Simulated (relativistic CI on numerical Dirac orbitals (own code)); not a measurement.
## Slater and spin-orbit integrals, Mc¹¹⁴⁺

Method of calculation: Dirac equation for one electron, model QED (radiative potential, 1s self-energy scaled to tabulated hydrogen-like ionisation energies) (own radial code, finite nucleus).

Slater integrals F^k, G^k are unscaled and averaged over j, outside the closed core (none); ζ comes from projecting the Hamiltonian with its Breit term on Σ l·s of the shell.

- 2p: ζ(2p) = 7.9231e+07 cm⁻¹; <r>(2p) = 0.03596, <r^2>(2p) = 0.001645 (bohr units).
- 3p: ζ(3p) = 2.3565e+07 cm⁻¹; <r>(3p) = 0.09348, <r^2>(3p) = 0.01036 (bohr units).
- 3d: ζ(3d) = 2.8762e+06 cm⁻¹; <r>(3d) = 0.08592, <r^2>(3d) = 0.008519 (bohr units).

Averages of the first 10 configurations, taken without configuration mixing, which lowers the lowest level and can move excited configurations by several eV; other configurations of the list can lie among them:

```csv
Configuration,Parity,States,Average energy above the lowest level (eV)
1s,even,2,0
2s,even,2,168778
2p,odd,6,178064
3s,even,2,204585
3p,odd,6,207355
3d,even,10,209342
4s,even,2,216431
4p,odd,6,217571
4d,even,10,218397
4f,odd,14,218649
```

A run of the calculation behind this needed 1.7 s of wall time on one thread (processor not recorded).
